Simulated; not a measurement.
The gradient vanishes at this geometry of C2H8Ga2, reached from a start meant as C2H8Ga2 (point group Cs).

```xyz
12

C     -1.5301    -0.8712     0.6058
C     -0.9189    -0.1194    -0.5822
Ga     0.9446     0.4975    -0.2789
Ga     3.3178     1.2673     0.1434
H     -0.9553    -1.7746     0.8579
H     -2.5617    -1.1914     0.3878
H     -1.5674    -0.2464     1.5103
H     -0.9054    -0.7516    -1.4836
H      2.2850    -0.4793     0.0702
H      1.4744     1.5376     0.9499
H      1.9322     1.3599    -1.3468
H     -1.5153     0.7713    -0.8338
```
Charge 0, spin multiplicity 1.

A frequency calculation with PBE/def2-TZVP, restricted follows. What does it show?

Minimum. Harmonic wavenumbers (cm⁻¹): 59, 64, 91, 208, 223, 259, 522, 601, 709, 741, 776, 798 (the lowest ones). The intended structure (SMILES C[CH]([GaH2])[GaH2]) lies 23.9 kcal/mol higher at this level.
